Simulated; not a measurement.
Reactions of C2H6GeTe (`C=[C]([GeH3])[TeH]`).

Computed with an electronic-structure code on PBE0-D4/def2-TZVP structures; ΔE is electronic, products minus reactants. CCSD(T)/CBS adds triple-zeta CCSD(T) − MP2 to the extrapolated MP2 energy (def2 sets, frozen cores). This one scheme is used for every species. def2 core potentials past Kr. For Ge, Te outer-core shells are correlated without core-valence functions, which leaves a few kJ/mol of doubt a bond. Scalar relativity is left out up to krypton. Each species was taken in one conformer, which may not be the lowest.

**Question.** Order these by ΔE at CCSD(T)/CBS, lowest first. (Best estimate.)
A. `C=[C]([GeH3])[TeH]` + `[SiH3]S` → `S[SiH2][TeH]` + `C=[CH][GeH3]`
B. `C=[C]([GeH3])[TeH]` + `BO` → `BO[C](=C)[GeH3]` + H₂Te
C. `C=[C]([GeH3])[TeH]` + PH₃ → `P[TeH]` + `C=[CH][GeH3]`
D. `C=[C]([GeH3])[TeH]` + `COC=S` → `COC(=S)[TeH]` + `C=[CH][GeH3]`
E. `C=[C]([GeH3])[TeH]` + `NC[SiH2]F` → `NC([TeH])[SiH2]F` + `C=[CH][GeH3]`

**Answer.** A (-85.0 kJ/mol), C (-53.0 kJ/mol), E (-8.7 kJ/mol), D (+2.0 kJ/mol), B (+49.7 kJ/mol).

Largest T1 diagnostic: 0.017, for `COC=S`.

Wall-clock times of runs on species here: PBE0-D4/def2-TZVP vibrational analysis (9 runs), 1.5 s to 2.5 min each. They ran on 2 threads of Arm Neoverse V1 or Intel Xeon Platinum 8488C (where recorded). Some shared hosts; development build.
